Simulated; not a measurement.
Values are calculated unless marked as measured or tabulated.
Exchange energies: the exact (Fock) value of the Kohn-Sham orbitals and density-functional approximations, as 100 (|E| - |E exact|)/|E exact|, negative where the magnitude is too small. Species: B2+ [He] 2s1; Os3+ [Xe] 4f14 5d5; Fm98+ [He]. Level of theory: non-relativistic Kohn-Sham, exchange-only B88, spin-polarised, spherical densities, point nucleus (a radial shooting solver on a logarithmic mesh with Libxc functionals). Every spin shell is full or empty, so the densities are truly spherical. Functionals are evaluated on that one density, not self-consistently.

functional            B2+      Os3+     Fm98+
exact (hartree)  -3.22077  -316.157  -62.2685
LDA                -13.35     -3.84    -14.22
B88                 -0.27     +0.13     -0.86
PBE                 -1.25     -0.28     -2.08
PBEsol              -5.58     -1.77     -6.33
RPBE                +0.37     -0.15     -0.40
PW91                -0.93     +0.11     -1.78
AM05               -10.41     -3.62    -11.01
B86b                -0.35     +0.07     -1.13
G96                 -0.09     +0.53     -0.40
EV93                +4.48     -0.42     +3.71
revTPSS             +0.26     -0.84     0.00
r2SCAN              -0.10     -0.12     +0.01
MS2                 +0.47     -0.60     +0.01
MVS                 -0.17     +0.12     +0.01

Time and hardware: 3 timed runs behind this needed 0.06 to 0.24 s of wall time each, on one thread (processor not recorded).
